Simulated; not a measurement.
Question: Neutral americium: order these configurations by energy. All-electron calculation, Dirac Kohn-Sham, relativistic LDA (MacDonald-Vosko exchange, VWN5 correlation), spin-unpolarised, spherical densities, finite nucleus; Fermi nuclear charge, rms radius of each element as measured or else 0.836 A^(1/3) + 0.57 fm. Program: a radial shooting solver on a logarithmic mesh with Libxc functionals. Sub-shells are occupied by j as written (lower j first in brackets). [Rn] 5f(5/2: 5, 7/2: 1) 6d(3/2: 1, 5/2: 0) 7s2; [Rn] 5f(5/2: 5, 7/2: 1) 7s2 7p(1/2: 1, 3/2: 0); [Rn] 5f(5/2: 6, 7/2: 0) 6d(3/2: 1, 5/2: 0) 7s2; [Rn] 5f(5/2: 6, 7/2: 0) 7s2 7p(1/2: 1, 3/2: 0); [Rn] 5f(5/2: 6, 7/2: 1) 7s2.

Answer: From the lowest, in eV above it: [Rn] 5f(5/2: 6, 7/2: 1) 7s2 0.000; [Rn] 5f(5/2: 6, 7/2: 0) 6d(3/2: 1, 5/2: 0) 7s2 1.411; [Rn] 5f(5/2: 6, 7/2: 0) 7s2 7p(1/2: 1, 3/2: 0) 2.641; [Rn] 5f(5/2: 5, 7/2: 1) 6d(3/2: 1, 5/2: 0) 7s2 2.649; [Rn] 5f(5/2: 5, 7/2: 1) 7s2 7p(1/2: 1, 3/2: 0) 3.890.

Timing: 5 timed runs behind this needed 0.22 to 3.7 s of wall time each (median 0.23 s), on one thread (processor not recorded).
